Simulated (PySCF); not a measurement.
A PySCF script (with the pyscf-properties extension) for the NMR shieldings of `CC[C@@H]1C[C@@H](C#N)[C@H]1[SiH2]F`, C$_{7}$H$_{12}$FNSi, on a GFN2-xTB geometry:

```python
import basis_set_exchange as bse
import numpy as np
from pyscf import gto, dft
from pyscf.prop import nmr

atoms = """
C     2.867949   -0.470808   -0.201457
C     1.668584    0.407825   -0.538139
C     0.395891   -0.106177    0.114934
C    -0.200233   -1.405236   -0.451718
C    -1.574422   -0.713705   -0.585301
C    -2.524905   -1.157853    0.389970
N    -3.269216   -1.516123    1.182358
C    -0.907984    0.645803   -0.248158
Si   -1.705982    1.748156    1.075279
F    -0.838641    3.110234    1.060032
H     2.692172   -1.494769   -0.523748
H     3.762657   -0.102711   -0.697349
H     3.046203   -0.476092    0.871360
H     1.533815    0.440375   -1.622629
H     1.851812    1.428483   -0.194132
H     0.547161   -0.171856    1.195120
H    -0.178206   -2.270167    0.209192
H     0.217807   -1.682886   -1.417949
H    -2.037289   -0.774437   -1.573925
H    -0.763624    1.217399   -1.169071
H    -3.054342    2.147715    0.708609
H    -1.539616    1.216219    2.415872
"""
names = dict.fromkeys(["C", "N", "Si", "F", "H"], "pcSseg-1")
basis = {el: gto.basis.parse(bse.get_basis(n, elements=[el], fmt="nwchem")) for el, n in names.items()}
mol = gto.M(atom=atoms, basis=basis, charge=0, verbose=0)
mf = dft.RKS(mol, xc="PBE0")
mf.grids.level = 2
mf.grids.alignment = dft.numint.BLKSIZE   # the property module wants whole blocks of grid points
mf.conv_tol = 1e-9
mf.kernel()

calc = nmr.RKS(mf)   # GIAO
C = mf.mo_coeff
Co = C[:, mf.mo_occ > 0]
resp = mf.gen_response(singlet=True, hermi=2)
def vind(x):   # induced exchange potential for any number of trial vectors
    d = np.einsum("pi,xij,qj->xpq", C, 2 * x.reshape(-1, C.shape[1], Co.shape[1]), Co, optimize=True)
    return np.einsum("xpq,pi,qj->xij", resp(d - d.transpose(0, 2, 1)), C, Co, optimize=True).ravel()
mo1, _ = nmr.rhf.solve_mo1(calc, with_cphf=vind)
sigma = calc.kernel(mo1)
for i, s in enumerate(sigma):   # ppm
    print("%2d %-2s %9.2f" % (i, mol.atom_pure_symbol(i), np.trace(s) / 3))
```

Question: Give the expected output.

Answer: 
```
 0 C     174.05
 1 C     150.22
 2 C     146.98
 3 C     152.56
 4 C     171.64
 5 C      59.65
 6 N     -33.58
 7 C     157.53
 8 Si    338.34
 9 F     401.03
10 H      30.83
11 H      30.56
12 H      30.96
13 H      30.55
14 H      29.82
15 H      29.22
16 H      29.22
17 H      29.64
18 H      28.97
19 H      29.84
20 H      26.39
21 H      26.34
```

These numbers come from an equivalent density-fitted implementation of the same equations, which agrees with the script to about 0.01 ppm for H and up to a few tenths of a ppm for heavy atoms, so last digits may differ.

Question: Turn these shieldings into chemical shifts. Shifts are taken against calculated references (same method and geometry level): 13C (186.93 ppm) and 29Si (349.16 ppm) and 1H (31.72 ppm) vs TMS; 15N (267.73 ppm) against NH3; 19F (170.95 ppm) against CFCl3.

Answer: Averaging equivalent atoms: C 5: 127.3; C 2: 39.9; C 1: 36.7; C 3: 34.4; C 7: 29.4; C 4: 15.3; C 0: 12.9; N 6: 301.3; Si 8: 10.8; F 9: -230.1; H 21: 5.38; H 20: 5.33; H 18: 2.75; H 15: 2.50; H 16: 2.49; H 17: 2.07; H 14: 1.89; H 19: 1.88; H 13: 1.17; H 10/11/12: 0.94 ppm. Unscaled 19F shifts against computed CFCl3 carry errors that often reach 10 to 50 ppm. Experimental scales use liquid or dissolved standards, which lie at an offset from isolated NH3 (liquid NH3: subtract about 20 ppm). Unscaled 15N shifts of sp2 nitrogen come out 20 to 40 ppm too high even then.

Size and cost of the density-fitted run: 237 basis functions, 56 s wall time on 1 thread of an Arm Neoverse V2, shared host; peak memory 1.1 GiB.
